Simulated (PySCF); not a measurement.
## Excitation energy of Rn by level of theory

Rn [Rn] (1S) → Rn [Xe] 4f14 5d10 6s1 6p6 7s1 (3S), as a difference of total energies. All numbers are calculated (PySCF 2.14, scalar relativity by spin-free X2C-1e, in aug-cc-pwCVTZ-DK3). Correlated levels: valence: [Xe] 4f14 5d10 frozen; valence and next inner shell: [Kr] 4d10 4f14 frozen. The calculations carry no spin-orbit coupling.

| method | excitation energy (eV) |
| --- | --- |
| UHF | 24.734 |
| LDA | 22.594 |
| PBE | 22.435 |
| PBE0 | 23.220 |
| r2SCAN | 23.119 |
| MP2 (valence) | 23.298 |
| SCS-MP2 (valence) | 23.129 |
| MP2 (valence and next inner shell) | 22.644 |
| SCS-MP2 (valence and next inner shell) | 22.518 |

Problem. How much does correlation contribute at MP2 (valence and next inner shell)?

Solution. 22.644 − (24.734) = -2.090 eV, measured against UHF.

The upper state lies above the first ionisation limit, where it may autoionise and the basis confines it. A Rydberg-like electron needs more diffuse functions than a valence basis has.

The promoted electron is Rydberg-like, and one or two diffuse shells describe it only roughly, which tends to raise the upper state.
